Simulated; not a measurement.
**Nudged elastic band run: SiH12C20**

input.yaml

```yaml
crystal:
  lattice:
    - [5.048742, 0.0, 0.0]
    - [0.0, 5.048742, 0.0]
    - [0.0, 0.0, 17.835561]
  atoms:
    - { symbol: H, position: [0.4277868, 0.0, 0.0560678] }
    - { symbol: H, position: [0.0722132, 0.0, 0.0560678] }
    - { symbol: H, position: [0.9277868, 0.0, 0.0560678] }
    - { symbol: H, position: [0.5722132, 0.0, 0.0560678] }
    - { symbol: H, position: [0.4277868, 0.5, 0.0560678] }
    - { symbol: H, position: [0.0722132, 0.5, 0.0560678] }
    - { symbol: H, position: [0.9277868, 0.5, 0.0560678] }
    - { symbol: H, position: [0.5722132, 0.5, 0.0560678] }
    - { symbol: C, position: [0.25, 0.0, 0.091654] }
    - { symbol: C, position: [0.75, 0.0, 0.091654] }
    - { symbol: C, position: [0.25, 0.5, 0.091654] }
    - { symbol: C, position: [0.75, 0.5, 0.091654] }
    - { symbol: C, position: [0.25, 0.25, 0.1416945] }
    - { symbol: C, position: [0.75, 0.25, 0.1416945] }
    - { symbol: C, position: [0.25, 0.75, 0.1416945] }
    - { symbol: C, position: [0.75, 0.75, 0.1416945] }
    - { symbol: C, position: [-2.844e-05, 0.24578494, 0.18931258] }
    - { symbol: C, position: [0.5000062, 0.25383111, 0.18651581] }
    - { symbol: C, position: [-2.302e-05, 0.74760938, 0.19659761] }
    - { symbol: C, position: [0.50000584, 0.75223306, 0.19430466] }
    - { symbol: C, position: [-1.745e-05, 0.01098396, 0.24697425] }
    - { symbol: C, position: [0.49998608, 0.02177737, 0.23811459] }
    - { symbol: C, position: [-3.184e-05, 0.47978117, 0.24218459] }
    - { symbol: C, position: [0.49998806, 0.48647692, 0.24165716] }
    - { symbol: C, position: [0.25901689, 0.0875839, 0.28962213] }
    - { symbol: C, position: [0.74092099, 0.08763711, 0.28966135] }
    - { symbol: C, position: [0.25095998, 0.41358036, 0.28721204] }
    - { symbol: C, position: [0.74897618, 0.41351679, 0.28722421] }
    - { symbol: H, position: [0.24792145, 0.50081948, 0.34344969] }
    - { symbol: H, position: [0.75202654, 0.50082487, 0.34345298] }
    - { symbol: Si, position: [0.49981128, 0.00586146, 0.37003818] }
    - { symbol: H, position: [0.50057994, 0.20294386, 0.43307787] }
    - { symbol: H, position: [0.49953157, -0.26119895, 0.40624025] }
basis:
  ecutwfc: 420.0
kpoints:
  mp_grid: { grid: [2, 2, 1] }
hamiltonian:
  xc: pbe
  dispersion: d3bj
  pseudopotentials: { kind: paw, paw: { folder: soft_1 } }
scf:
  occupations: { method: gaussian, width: 0.05 }
  lower_state_search: "off"
neb:
  images: 5
  f_tol: 0.05
  initial_path: linear
  max_iterations: 37
  constraints: [{ sites: [0, 1, 2, 3, 4, 5, 6, 7, 8, 9, 10, 11, 12, 13, 14, 15] }]
  final_atoms:
    - { symbol: H, position: [0.42778688, 0.0, 0.05606776] }
    - { symbol: H, position: [0.07221316, 0.0, 0.05606776] }
    - { symbol: H, position: [0.92778692, 0.0, 0.05606776] }
    - { symbol: H, position: [0.5722132, 0.0, 0.05606776] }
    - { symbol: H, position: [0.42778688, 0.50000004, 0.05606776] }
    - { symbol: H, position: [0.07221316, 0.50000004, 0.05606776] }
    - { symbol: H, position: [0.92778692, 0.50000004, 0.05606776] }
    - { symbol: H, position: [0.5722132, 0.50000004, 0.05606776] }
    - { symbol: C, position: [0.25000002, 0.0, 0.09165397] }
    - { symbol: C, position: [0.75000006, 0.0, 0.09165397] }
    - { symbol: C, position: [0.25000002, 0.50000004, 0.09165397] }
    - { symbol: C, position: [0.75000006, 0.50000004, 0.09165397] }
    - { symbol: C, position: [0.25000002, 0.25000002, 0.14169445] }
    - { symbol: C, position: [0.75000006, 0.25000002, 0.14169445] }
    - { symbol: C, position: [0.25000002, 0.75000006, 0.14169445] }
    - { symbol: C, position: [0.75000006, 0.75000006, 0.14169445] }
    - { symbol: C, position: [6.45e-06, 0.25383146, 0.18651529] }
    - { symbol: C, position: [0.4999717, 0.24578557, 0.1893125] }
    - { symbol: C, position: [5.51e-06, 0.75223262, 0.19430451] }
    - { symbol: C, position: [0.49997668, 0.74760955, 0.19659785] }
    - { symbol: C, position: [-1.34e-05, 0.02177837, 0.23811425] }
    - { symbol: C, position: [0.49998298, 0.01098351, 0.24697397] }
    - { symbol: C, position: [-1.244e-05, 0.48647653, 0.24165645] }
    - { symbol: C, position: [0.49996753, 0.47978125, 0.24218512] }
    - { symbol: C, position: [0.24091964, 0.08763873, 0.28966025] }
    - { symbol: C, position: [0.75901874, 0.08758841, 0.28962161] }
    - { symbol: C, position: [0.24897248, 0.41351513, 0.28722439] }
    - { symbol: C, position: [0.75096025, 0.4135784, 0.28721227] }
    - { symbol: H, position: [0.25201709, 0.50082456, 0.34345246] }
    - { symbol: H, position: [0.74793509, 0.50082079, 0.34344866] }
    - { symbol: Si, position: [0.99981371, 0.00586766, 0.37003747] }
    - { symbol: H, position: [1.00059171, 0.20297226, 0.43307344] }
    - { symbol: H, position: [0.99955225, -0.2612073, 0.40623211] }
  order_check: true
```

Run as:

```bash
$ dft run input.yaml --threads 1 --pin off --max-ram 3072MiB --backend cpu --events-out ev --progress --plain --runs-dir out
```

Output, in part (warnings, iteration lines):

```
NEB end point (image 0): max|allowed force component| = 2.600e-2 eV/Å (the criterion of neb.relax_end_points is 1.000e-2)
NEB end point (image 6): max|allowed force component| = 2.602e-2 eV/Å (the criterion of neb.relax_end_points is 1.000e-2)
NEB iter   1: max|band force component| = 1.593e1 eV/Å  barrier→ = 4.2924 eV  barrier← = 4.2924 eV  Δτ_max = 0.1967 Å  (73 SCF iters)
NEB iter   2: max|band force component| = 7.325e0 eV/Å  barrier→ = 2.7548 eV  barrier← = 2.7547 eV  Δτ_max = 0.1407 Å  (39 SCF iters)
NEB iter   3: max|band force component| = 2.840e0 eV/Å  barrier→ = 2.1727 eV  barrier← = 2.1726 eV  Δτ_max = 0.1587 Å  (39 SCF iters)
NEB iter   4: max|band force component| = 9.617e-1 eV/Å  barrier→ = 2.0307 eV  barrier← = 2.0307 eV  Δτ_max = 0.1041 Å  (39 SCF iters)
NEB iter   5: max|band force component| = 2.796e-1 eV/Å  barrier→ = 2.0006 eV  barrier← = 2.0005 eV  CI = image 3  Δτ_max = 0.0376 Å  (37 SCF iters)
NEB iter   6: max|band force component| = 1.590e-1 eV/Å  barrier→ = 2.0007 eV  barrier← = 2.0007 eV  CI = image 3  Δτ_max = 0.0089 Å  (30 SCF iters)
NEB iter   7: max|band force component| = 5.118e-2 eV/Å  barrier→ = 2.0004 eV  barrier← = 2.0004 eV  CI = image 3  Δτ_max = 0.0101 Å  (27 SCF iters)
NEB iter   8: max|band force component| = 1.092e-2 eV/Å  barrier→ = 2.0002 eV  barrier← = 2.0002 eV  CI = image 3  CI's point: of a kind that is not told: the force calls were inconclusive, a negative curvature could not be distinguished from the path's own, the only one lies far off the path, or fixed occupations may fill a level only in part  Δτ_max = 0.0000 Å  (324 SCF iters)
```

The forces met the threshold. By the program's own check the climbing image is of a kind that is not told: the force calls were inconclusive, a negative curvature could not be distinguished from the path's own, the only one lies far off the path, or fixed occupations may fill a level only in part (lowest curvatures found: -11.03 and 0.10 eV/Å²). Limits of this set-up: coarse k mesh, thin slab, slab without dipole correction.

Final band:

```tsv
image	path coordinate (Å)	energy (eV)
0	0.00	0.00
1	0.81	0.30
2	1.61	1.08
3	2.42	2.00
4	3.21	1.06
5	4.01	0.29
6	4.80	0.00
```

Run time: 9.2 min on 1 thread of Arm Neoverse V2 (shared host), peak memory 1 GiB.
